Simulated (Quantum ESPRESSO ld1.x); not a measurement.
The mean radii <r> (bohr) of the occupied orbitals of an atom or ion are listed with their occupations. All-electron calculation, Dirac Kohn-Sham, BLYP, spin-unpolarised, spherical densities, point nucleus. Program: ld1.x of Quantum ESPRESSO 7.5.

| orbital | occ. | <r> |
|---|---|---|
| 1s1/2 | 2 | 0.01553 |
| 2s1/2 | 2 | 0.06463 |
| 2p1/2 | 2 | 0.05289 |
| 2p3/2 | 4 | 0.06206 |
| 3s1/2 | 2 | 0.1678 |
| 3p1/2 | 2 | 0.1584 |
| 3p3/2 | 4 | 0.1750 |
| 3d3/2 | 4 | 0.1517 |
| 3d5/2 | 6 | 0.1567 |
| 4s1/2 | 2 | 0.3635 |
| 4p1/2 | 2 | 0.3628 |
| 4p3/2 | 4 | 0.3944 |
| 4d3/2 | 4 | 0.3918 |
| 4d5/2 | 6 | 0.4011 |
| 4f5/2 | 4.71429 | 0.3880 |
| 4f7/2 | 6.28571 | 0.3923 |

Name the element and its charge. Open shells, if any, are shared by 2j + 1.

Answer. Z = 84, polonium, charge +27: Po27+ in [Kr] 4d10 4f11. The 1s radius gives Z: for a bare nucleus <r> = (2 gamma + 1)/(2Z) with gamma = sqrt(1 - (Z/c)^2), 0.01536 bohr for Z = 84, and screening makes it slightly larger (0.01553 here). The occupations add up to 57, and the charge is Z minus that.

Run time: the run behind this took 1.1 s of wall time on one thread (processor not recorded).
